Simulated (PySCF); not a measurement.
BaCl₂, charge +1, doublet, at a GFN2-xTB geometry (such geometries of metal compounds can be far from the true shape) (a state made from the parent by changing its charge; the spin is typed, not shown lowest) (core potentials on Ba).

Input for PySCF:
```python
from pyscf import gto, scf, dft

mol = gto.M(
    atom='''
Ba    0.442284    0.524111    0.576758
Cl    0.233752   -0.644666   -1.886454
Cl   -1.690689   -1.081818   -0.013457
''',
    basis='def2-svp',
    ecp={'Ba': 'def2-svp'},
    charge=1,
    spin=1,
    verbose=3,
)

mf = dft.UKS(mol)
mf.xc = 'bhandhlyp'
mf.kernel()
```

What does this run give for the HOMO energy, total energy, Mulliken (on the basis functions themselves) charges in atom order, <S^2>?


The HOMO energy is -13.82 eV, the total energy comes out as -945.3570 Eh and the Mulliken (on the basis functions themselves) charges in atom order is Ba1 1.36, Cl2 -0.18, Cl3 -0.18. The <S^2> is 0.758.

These values belong to the state on which the SCF converged, which isn't shown to be the lowest.
